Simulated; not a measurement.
Input (CCSD(T)/def2-SVP):

Input:
```yaml
crystal:
  periodic: [false, false, false]
  atoms:
    - {symbol: Hg, position_ang: [-0.00000000, -0.00000000, -1.87332638]}
    - {symbol: Hg, position_ang: [0.00000000, 0.00000000, 1.87332638]}
basis:
  gaussian:
    orbitals: def2-SVP
magnetization: {spin_polarized: false}
correlation: {method: ccsd_t, electrons: outside_noble_gas}
```

Output:

```
Functional definition: HF
integrals: 0.04 GiB planned
652 factors; integrals over basis functions are off by at most 5.3e-4 eV
mean field: 0.17 GiB planned
mean field evaluation 1: about -8302.0895 eV, gradient 7.5e-1 eV
mean field evaluation 2: about -8302.1351 eV, gradient 8.3e-1 eV
mean field evaluation 4: about -8302.1380 eV, gradient 7.6e-2 eV
mean field evaluation 8: about -8302.1381 eV, gradient 4.6e-4 eV
mean field evaluation 16: about -8302.1380 eV, gradient 7.5e-2 eV
mean field -8302.13814681 eV, -305.0979495040 hartree, gradient 2.0e-6 eV, S^2 0.000000; 0 other end points of the search recorded, 0 dependent functions left out
8 core orbitals not correlated
reference -8302.13814681 eV, -305.0979495040 hartree; 12, 12 occupied and 44, 44 virtual orbitals, 652 factors
second order -16.47589934 eV of doubles, -0.00000000 eV of singles
coupled cluster: 0.12 GiB planned
cycle   1  -15.04176588 eV  change     1.4e0 eV  update   9.3e-2
cycle   2  -15.46371567 eV  change   -4.2e-1 eV  update   2.2e-2
cycle   3  -15.46020194 eV  change    3.5e-3 eV  update   8.7e-3
cycle   4  -15.45391944 eV  change    6.3e-3 eV  update   1.2e-3
cycle   5  -15.45427887 eV  change   -3.6e-4 eV  update   3.0e-4
cycle   6  -15.45430449 eV  change   -2.6e-5 eV  update   8.3e-5
cycle   7  -15.45423805 eV  change    6.6e-5 eV  update   2.8e-5
cycle   8  -15.45424286 eV  change   -4.8e-6 eV  update   6.9e-6
perturbative correction -0.23863893 eV, -0.0087698189 hartree
Total energy: -8317.83102860 eV, -305.6746522727 hartree
```
